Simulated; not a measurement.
U LI, 42 electrons, occupied as [Kr] 4d6. Calculated with a radial shooting solver on a logarithmic mesh with Libxc functionals: scalar-relativistic Kohn-Sham, BLYP, spin-polarised, spherical densities, finite nucleus; open shells are filled with parallel spins first (spin-orbit coupling, left out, can overturn this in heavy ions); Fermi nuclear charge, rms radius 5.8571 fm.

Normalised radial functions P(r) = r R(r), r in bohr:

| r | 4s down | 4p down | 4d down |
|---|---|---|---|
| 0.001417 | 0.3968 | 0.0215 | 0.0002 |
| 0.001802 | 0.4528 | 0.0315 | 0.0003 |
| 0.00229 | 0.5097 | 0.0460 | 0.0006 |
| 0.002911 | 0.5632 | 0.0670 | 0.0012 |
| 0.003672 | 0.6056 | 0.0959 | 0.0021 |
| 0.004668 | 0.6310 | 0.1381 | 0.0040 |
| 0.005934 | 0.6252 | 0.1968 | 0.0075 |
| 0.007543 | 0.5730 | 0.2766 | 0.0140 |
| 0.009589 | 0.4580 | 0.3810 | 0.0257 |
| 0.01219 | 0.2666 | 0.5110 | 0.0469 |
| 0.01537 | 0.0062 | 0.6552 | 0.0823 |
| 0.01954 | -0.3228 | 0.8054 | 0.1441 |
| 0.02484 | -0.6590 | 0.9194 | 0.2444 |
| 0.03158 | -0.9049 | 0.9372 | 0.3979 |
| 0.04015 | -0.9295 | 0.7835 | 0.6142 |
| 0.05063 | -0.6336 | 0.4143 | 0.8736 |
| 0.06437 | 0.0138 | -0.1864 | 1.1453 |
| 0.08183 | 0.8134 | -0.8618 | 1.3114 |
| 0.104 | 1.3423 | -1.2997 | 1.2095 |
| 0.1322 | 1.1353 | -1.1358 | 0.6917 |
| 0.1668 | 0.1190 | -0.2691 | -0.2011 |
| 0.212 | -1.2827 | 1.0255 | -1.2598 |
| 0.2695 | -2.1563 | 1.9851 | -1.9684 |
| 0.3426 | -1.9917 | 2.0324 | -1.9519 |
| 0.4356 | -1.1599 | 1.3250 | -1.3208 |
| 0.5493 | -0.4356 | 0.5662 | -0.6126 |
| 0.6983 | -0.0915 | 0.1399 | -0.1721 |
| 0.8877 | -0.0099 | 0.0185 | -0.0271 |

4s down: eigenvalue -3565.3 eV, 3 radial nodes at r = 0.0154, 0.0641, 0.170 bohr, <r> = 0.298 bohr, 90 % of the charge inside 0.422 bohr. 4p down: eigenvalue -3195.9 eV, 2 radial nodes at r = 0.0602, 0.176 bohr, <r> = 0.313 bohr, 90 % of the charge inside 0.446 bohr. 4d down: eigenvalue -2852.3 eV, 1 radial node at r = 0.159 bohr, <r> = 0.311 bohr, 90 % of the charge inside 0.453 bohr.

The calculation behind this took 0.21 s of wall time on one thread (processor not recorded).
